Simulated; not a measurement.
The numbers below are computed, except where a source is named.
Species: Rb II. Configuration: [Ar] 3d10 4s2 4p5 5s1 (not the ground configuration).

Level of theory: scalar-relativistic Kohn-Sham, LDA (Slater exchange, Perdew-Wang correlation), spin-unpolarised, spherical densities, point nucleus (a radial shooting solver on a logarithmic mesh with Libxc functionals).

Energy parts (eV):
total: -81004.637
kinetic: 82936.185
electron-nucleus: -194896.013
Hartree: 33585.160
exchange-correlation: -2629.970

Orbitals (lengths in bohr, moments of r in powers of bohr; <r^-3> diverges for s and p1/2; r(max) is where P^2 peaks):
1s: occ. 2; eigenvalue (eV) -15023.04; r(max) 0.02632; <r> 0.04034
2s: occ. 2; eigenvalue (eV) -2018.248; r(max) 0.1498; <r> 0.1781
2p: occ. 6; eigenvalue (eV) -1792.242; r(max) 0.1196; <r> 0.1552; <r^-3> 1642
3s: occ. 2; eigenvalue (eV) -309.6199; r(max) 0.4514; <r> 0.5115
3p: occ. 6; eigenvalue (eV) -237.1358; r(max) 0.4466; <r> 0.5194; <r^-3> 249.5
3d: occ. 10; eigenvalue (eV) -116.8113; r(max) 0.3920; <r> 0.5251; <r^-3> 30.97
4s: occ. 2; eigenvalue (eV) -43.2691; r(max) 1.246; <r> 1.425
4p: occ. 5; eigenvalue (eV) -26.7377; r(max) 1.398; <r> 1.653; <r^-3> 26.97
5s: occ. 1; eigenvalue (eV) -8.2914; r(max) 3.531; <r> 3.983
4d: occ. 0; eigenvalue (eV) -6.7373; r(max) 2.189; <r> 2.959; <r^-3> 1.102
5p: occ. 0; eigenvalue (eV) -5.4174; r(max) 4.398; <r> 4.941; <r^-3> 2.941
6s: occ. 0; eigenvalue (eV) -2.6709; r(max) 8.185; <r> 8.664
4f: occ. 0; eigenvalue (eV) -1.1909; r(max) 8.430; <r> 10.51; <r^-3> 0.002749

The highest occupied level is 5s at -8.291 eV. The density falls to 0.001 e/bohr^3 at r = 4.53 bohr.

The run behind this needed 0.16 s on one thread (processor not recorded).
